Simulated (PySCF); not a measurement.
## Magnetisability: `CSCSc1ncno1`, C₄H₆N₂OS₂

Cartesian coordinates in Å; atom numbers follow the order of the lines, from 1:
```xyz
15

C     2.6552   -0.4810    0.9038
S     1.4063    0.8336    0.9572
C     1.0086    0.9006   -0.8019
S     0.0990   -0.5779   -1.4149
C    -1.4178   -0.3120   -0.6563
N    -2.4255   -1.1392   -0.6502
C    -3.3565   -0.4510    0.0534
N    -2.9571    0.7164    0.4558
O    -1.6789    0.8293   -0.0043
H     3.5213   -0.1394    0.3439
H     2.9328   -0.6906    1.9310
H     2.2212   -1.3658    0.4455
H     0.3978    1.7829   -0.9709
H     1.9224    0.9377   -1.3900
H    -4.3330   -0.8356    0.2590
```

Method used: PySCF, GIAO HF/pcseg-1 magnetisability, rotational g tensor and spin-rotation constants, non-relativistic, gas phase. Geometry: GFN2-xTB.

What are the magnetisability and the molar susceptibility?

Isotropic -1608 × 10⁻³⁰ J/T², or -96.8 × 10⁻⁶ cm³/mol; principal values -1998, -1435, -1390 × 10⁻³⁰ J/T², anisotropy 587 × 10⁻³⁰ J/T² (root of half the summed squared differences of the principal values). The susceptibility is in cgs units.

Split it along the inertial axes a, b, c into diamagnetic and paramagnetic parts about the centre of mass, with the quadrupole moment.


| axis | χ (10⁻⁶ cm³/mol) | diamagnetic (10⁻⁶ cm³/mol) | paramagnetic (10⁻⁶ cm³/mol) | summed x² of all electrons (Å²) | quadrupole Θ (D Å) |
| --- | --- | --- | --- | --- | --- |
| a | -91.9 | -595.8 | 503.9 | 344.2 | +13.21 |
| b | -91.0 | -1663.9 | 1572.9 | 92.5 | -14.65 |
| c | -107.6 | -1852.8 | 1745.3 | 47.9 | +1.44 |

Anisotropies 2χaa − χbb − χcc = +14.9 and 2χbb − χaa − χcc = +17.4 × 10⁻⁶ cm³/mol. Θ is traceless in Buckingham's convention.

And the rotational g tensor?


```csv
axis,rotational constant (GHz),g,nuclear part,electronic part
a,2.4514,-0.0410,0.5394,-0.5804
b,0.7588,-0.0071,0.5536,-0.5607
c,0.6647,-0.0040,0.5409,-0.5450
```
Asymmetric top; isotopes 12C, 1H, 14N, 16O, 32S; no vibrational averaging.

The PySCF run behind this (15 atoms in its input) took 13 s of wall time on one thread of Arm Neoverse V2, with a peak memory of 0.79 GiB. The host was shared with other jobs.
